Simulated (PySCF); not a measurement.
Isomers of C4H6Se, mass 133.963 u with the commonest isotopes. Method: PBE0-D3(BJ)/def2-SVP geometry optimisation, gas phase (PySCF 2.14.0). One conformer each, none proved a minimum here; rigid rotors.

**Question.** Order these by radius of gyration √(Σ m r²/M), smallest first.
A. `[Se:1]=[CH:2][CH:3]1[CH2:4][CH2:5]1` with Se1–C2–C3–C4 147°
B. `C1=CC[Se]C1`
C. `[CH:1]#[C:2][CH2:3][Se:4][CH3:5]` with C2–C3–Se4–C5 -59°
D. `[CH2:1]=[C:2]([CH3:3])[CH:4]=[Se:5]` with C1–C2–C4–Se5 180°
E. `[CH3:1][C:2]#[C:3][CH2:4][SeH:5]` with C3–C4–Se5–H -59°

**Answer.** B (1.345 Å), C (1.556 Å), D (1.664 Å), A (1.782 Å), E (1.975 Å).

**Question.** Order these by rotational constant C, largest first.
A. `C1=CC[Se]C1`
B. `[CH:1]#[C:2][CH2:3][Se:4][CH3:5]` with C2–C3–Se4–C5 -59°
C. `[Se:1]=[CH:2][CH:3]1[CH2:4][CH2:5]1` with Se1–C2–C3–C4 147°
D. `[CH3:1][C:2]#[C:3][CH2:4][SeH:5]` with C3–C4–Se5–H -59°
E. `[CH2:1]=[C:2]([CH3:3])[CH:4]=[Se:5]` with C1–C2–C4–Se5 180°

**Answer.** A (2114 MHz), B (1636 MHz), E (1369 MHz), C (1224 MHz), D (975.7 MHz).

**Question.** Order these by rotational constant A, largest first.
A. `[CH2:1]=[C:2]([CH3:3])[CH:4]=[Se:5]` with C1–C2–C4–Se5 180°
B. `C1C[Se]CC=1`
C. `[CH3:1][C:2]#[C:3][CH2:4][SeH:5]` with C3–C4–Se5–H -59°
D. `[Se:1]=[CH:2][CH:3]1[CH2:4][CH2:5]1` with Se1–C2–C3–C4 147°
E. `[CH:1]1=[CH:2][Se:3][CH2:4][CH2:5]1` with C1–C2–Se3–C4 12°, C2–Se3–C4–C5 -23°, Se3–C4–C5–C1 30°, C2–C1–C5–C4 -22°

**Answer.** D (15742 MHz), C (12566 MHz), A (8640 MHz), E (6545 MHz), B (6296 MHz).

| SMILES | point group | Ia (u·Å²) | Ib (u·Å²) | Ic (u·Å²) | κ | μa (D) | μb (D) | μc (D) |
| --- | --- | --- | --- | --- | --- | --- | --- | --- |
| CC#CC[SeH] | – | 40.22 | 487.09 | 517.95 | -0.99 | 1.46 | 0.23 | 0.53 |
| C1=CC[Se]C1 | C2v | 80.27 | 165.21 | 239.10 | -0.55 | 1.63 | 0.00 | 0.01 |
| C=C(C)C=[Se] | Cs | 58.49 | 313.90 | 369.27 | -0.93 | 2.56 | 0.30 | 0.00 |
| [Se]=CC1CC1 | Cs | 32.10 | 405.89 | 413.01 | -1.00 | 3.13 | 0.00 | 0.22 |
| C#CC[Se]C | C1 | 79.99 | 260.03 | 308.89 | -0.87 | 0.45 | 0.70 | 0.76 |
| C1=C[Se]CC1 | C1 | 77.22 | 169.11 | 236.31 | -0.61 | 1.41 | 0.46 | 0.09 |

Cost: 6 timed runs behind this (PBE0-D3(BJ)/def2-SVP geometry optimisation; inputs of 11 atoms) took 16 to 48 s of wall time each (median 29 s), on one thread of various AMD EPYC, Arm Neoverse and Intel Xeon processors (where recorded). Some hosts were shared, so the times are rough.
